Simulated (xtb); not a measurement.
F2Mg, charge +1, doublet, at a GFN2-xTB geometry (such geometries of metal compounds can be far from the true shape) (a state made from the parent by changing its charge; the spin is typed, not shown lowest).

Input for xtb:
```
$ xtb mol.xyz --gfn 0 --chrg 1 --uhf 1 --alpb hexane --json

# file mol.xyz
3

Mg     0.02084867    -0.00292335    -0.00700014
F     -0.22416534     1.32081815    -1.17235055
F      0.19636712    -1.31692035     1.18168407
```

Task: Give the total energy at the level GFN0-xTB with ALPB(hexane) run with xtb.

Result: -6.7333 Eh

Task: Predict the partial charges in atom order from GFN0-xTB with ALPB(hexane).

Result: Mg1 0.73, F2 0.14, F3 0.14
